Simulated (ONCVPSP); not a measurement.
# LDA (Perdew-Wang 92) ONCV dataset for Md, scalar-relativistic all-electron reference.

- Element: mendelevium (Md)
- Generator: ONCVPSP 4.0.1
- Type: optimised norm-conserving Vanderbilt (ONCV)
- Functional: LDA (Perdew-Wang 92)
- Relativity: scalar-relativistic
- Frozen core: [Xe] 4f14 5d10
- Valence charge: 23
- Reference configuration: 5f13 6s2 6p6 7s2
- Partial waves: 6s+7s: rc 1.75 bohr, ncon 3, nbas 6, qcut 6 1/bohr, 2 projectors; 6p: rc 2.50 bohr, ncon 4, nbas 8, qcut 6.3 1/bohr, 3 projectors, debl 2.2 Ha; d scattering state at 0.13 Ha: rc 2.35 bohr, ncon 3, nbas 6, qcut 4.7 1/bohr, 3 projectors, debl 3.8 Ha; 5f: rc 1.00 bohr, ncon 5, nbas 10, qcut 10.8 1/bohr, 2 projectors, debl 0.7 Ha
- Local potential: polynomial inside 0.75 bohr (lpopt 4, dvloc0 -1 Ha)
- Core correction: Teter function, fcfact 4.25, rcfact 1.1

In the d channel the program set the typed energies aside and used 0.050, 3.850, 7.650 Ha.

All-electron outer shells of the reference configuration (LDA (PZ), scalar-relativistic, ld1.x):

| shell | level (eV) | outermost node (bohr) | outermost maximum (bohr) |
| --- | --- | --- | --- |
| 6s | -62.31 | 0.65 | 1.12 |
| 6p | -25.50 | 0.75 | 1.38 |
| 5f | -5.55 | 0.36 | 0.81 |
| 7s | -4.31 | 1.47 | 3.11 |

Q: Estimate the cutoffs (Ha) at which the residual kinetic energy of the hardest occupied pseudo-wave falls to 1 and 0.1 mHa per electron.

A: 373 Ha and 425 Ha.

Q: What does a ghost test show?

A: Ghosts flagged at negative energy: s at -464.5 eV, p at -107.7 eV; GHOST(+) flagged for d at 125.6 eV. A true bound ghost makes a file unfit for plane-wave use.

Q: Which valence shell sets the plane-wave cutoff?

A: 5f: 373 Ha for 1 mHa per electron, against 15 Ha for 6s.

Q: Tests: 5f13 6s2 6p6 7s1; 5f13 6s2 6p6 7s0; 5f12 6s2 6p6 7s0; 5f13 6s2 6p6 7s1.5. Which has the largest error in its energy relative to the reference configuration, and how large is it?

A: 5f12 6s2 6p6 7s0, with +52 meV (all-electron minus pseudo) on +48.35 eV.

Timing: the ONCVPSP run behind this took 9.9 s (wall time) on one thread (processor not recorded).
